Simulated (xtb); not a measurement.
Intended: BaCl (SMILES [Cl][Ba]), doublet, at a GFN2-xTB geometry (such geometries of metal compounds can be far from the true shape) (the spin is typed, not shown lowest), atoms displaced at random by about 0.06 Å a coordinate, GFN2-xTB (xtb).

Input for xtb:
```
$ xtb mol.xyz --gfn 2 --chrg 0 --uhf 1 --ohess --iterations 3 --json

# file mol.xyz
2

Ba     0.01669048    -0.03430565    -0.50776471
Cl    -0.04166549    -0.03034798     1.91362954
```

Output, abridged:

```
          :  -> integral cutoff          0.2500000E+02      :
          :  -> integral neglect         0.1000000E-07      :
          :  -> SCF convergence          0.1000000E-05 Eh   :
          :  -> wf. convergence          0.1000000E-03 e    :
          :  Broyden damping             0.4000000          :
          :  net charge                          0          :
          :  unpaired electrons                  1          :
          ...................................................

 iter      E             dE          RMSdq      gap      omega  full diag
   1     -4.5055611 -0.450556E+01  0.163E+01    1.05       0.0  T
   2     -5.0228456 -0.517285E+00  0.932E+00    4.52       1.0  T
   3     -5.0529337 -0.300881E-01  0.101E+01    4.13       1.0  T

   *** convergence criteria cannot be satisfied within 3 iterations ***

         #    Occupation            Energy/Eh            Energy/eV
      -------------------------------------------------------------
         1        2.0000           -1.0258655             -27.9152
         2        2.0000           -0.4096941             -11.1483
         3        2.0000           -0.4060533             -11.0493
         4        2.0000           -0.4060533             -11.0493
         5        1.0000           -0.2434316              -6.6241 (HOMO)
         6                         -0.0914851              -2.4894 (LUMO)
         7                         -0.0914851              -2.4894
ERROR STOP

Error termination. Backtrace:
         8                         -0.0330776              -0.9001
         9                          0.0249680               0.6794
        10                          0.0249680               0.6794
       ...                                ...                  ...
        18                          0.5717056              15.5569
      -------------------------------------------------------------
                  HL-Gap            0.1519465 Eh            4.1347 eV
             Fermi-level           -0.2461004 Eh           -6.6967 eV

########################################################################
[ERROR] Program stopped due to fatal error
-3- Single point calculation terminated
-2- xtb_calculator_singlepoint: Electronic structure method terminated
-1- scf: Self consistent charge iterator did not converge
########################################################################

abnormal termination of xtb
```

### Question
What went wrong, and how is it mended?

### Answer
--iterations 3 is too few SCF cycles. The run doesn't converge: `-1- scf: Self consistent charge iterator did not converge`. Mend: leave the default.
```diff
-$ xtb mol.xyz --gfn 2 --chrg 0 --uhf 1 --ohess --iterations 3 --json
+$ xtb mol.xyz --gfn 2 --chrg 0 --uhf 1 --ohess --json
```
The mended run converges to -5.07507 Eh.
